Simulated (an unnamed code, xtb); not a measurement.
**Isomers of CH5ClGeSi in order of energy**

6 gas-phase structures of CH5ClGeSi, found in a search over its isomers (lower ones may exist). Each was relaxed with GFN2-xTB; where two conformers were screened, the lower at r2SCAN-D4/def2-SVP//GFN2-xTB is listed:

A. `Cl[SiH2][CH2][GeH]`, a singlet
B. a singlet given by its coordinates
C. `[SiH3][CH2][Ge][Cl]`, a singlet
D. `[CH3][Ge][SiH2]Cl`, a singlet
E. a singlet given by its coordinates
F. `C[SiH2][Ge][Cl]`, a singlet

E (Å):

```json
{"atom": "C", "x (Å)": "0.0262", "y (Å)": "-2.7455", "z (Å)": "1.0460"}
{"atom": "Cl", "x (Å)": "-0.5967", "y (Å)": "0.2228", "z (Å)": "-0.0482"}
{"atom": "Ge", "x (Å)": "1.1434", "y (Å)": "-0.3749", "z (Å)": "-1.6176"}
{"atom": "Si", "x (Å)": "1.0778", "y (Å)": "-1.2094", "z (Å)": "0.6139"}
{"atom": "H", "x (Å)": "0.6471", "y (Å)": "-3.5191", "z (Å)": "1.4892"}
{"atom": "H", "x (Å)": "-0.7656", "y (Å)": "-2.5104", "z (Å)": "1.7526"}
{"atom": "H", "x (Å)": "-0.4391", "y (Å)": "-3.1681", "z (Å)": "0.1586"}
{"atom": "H", "x (Å)": "1.3435", "y (Å)": "-0.5892", "z (Å)": "1.9275"}
{"atom": "H", "x (Å)": "2.0480", "y (Å)": "0.8642", "z (Å)": "-1.0771"}
```

Close contacts (Å): C1–Si4 1.91, Cl2–Ge3 2.42, Cl2–Si4 2.30, Ge3–Si4 2.38, C1–H5 1.09, C1–H6 1.09, C1–H7 1.09, Ge3–H9 1.63, Si4–H8 1.48.

B (Å):

```xyz
9

C     0.2883    1.8155   -0.8734
Cl    0.0286   -1.5167   -0.7883
Ge   -1.3080    0.5589   -0.6749
Si   -0.4407   -0.6236    1.2152
H    -1.0936   -1.8009    1.8050
H     1.2445    1.3139   -0.7406
H     0.9062   -0.6913    1.8043
H     0.2235    2.6239   -0.1461
H     0.2877    2.2719   -1.8642
```

Close contacts (Å): C1–Ge3 2.04, Cl2–Ge3 2.47, Cl2–Si4 2.24, Ge3–Si4 2.39, C1–H6 1.09, C1–H8 1.09, C1–H9 1.09, Si4–H5 1.47, Si4–H7 1.47.

Question: Which do you expect lowest at r2SCAN-D4/def2-SVP//GFN2-xTB, and how would the others follow?

Answer: Calculated order at r2SCAN-D4/def2-SVP//GFN2-xTB: C (0.000), F (0.022), E (0.217), B (0.419), A (0.486), D (0.558) eV. Less than 1 kcal/mol parts C and F, so the order within that pair means little.

Energies above the lowest of each column, in eV; the last columns are at r2SCAN-D4/def2-SVP geometries and were run for some of them only (a dash: not run or not comparable):

```tsv
structure	GFN2-xTB	HF/STO-3G	r2SCAN-D4/def2-SVP//GFN2-xTB	r2SCAN-D4/def2-SVP	CCSD(T)/def2-SVP + ΔMP2/def2-TZVPP
C	0.000	0.000	0.000	0.023	0.000
F	0.278	0.012	0.022	0.000	0.080
E	0.522	0.822	0.217	0.092	0.193
B	0.480	0.769	0.419	–	–
A	0.873	0.905	0.486	–	–
D	0.804	0.554	0.558	–	–
```

CCSD(T)/def2-SVP + ΔMP2/def2-TZVPP puts C lowest of those it was run on; r2SCAN-D4/def2-SVP picks F. Flexible structures stand in one conformer each, not always the lowest. Frequencies (r2SCAN-D4/def2-SVP) were run for C, E, F alone. ΔMP2 is the change of the MP2 energy from the smaller to the larger basis.

Over these structures GFN2-xTB departs from r2SCAN-D4/def2-SVP//GFN2-xTB by 0.119 eV on average once a common shift is removed. The r2SCAN-D4/def2-SVP//GFN2-xTB energy: about 1.3 s on a shared host (unnamed code, xtb 6.7.1).

Hardware for the timed runs behind this: 2 threads of Intel Xeon 6975P-C (Granite Rapids). The machines were shared, and the unnamed code was a development build.
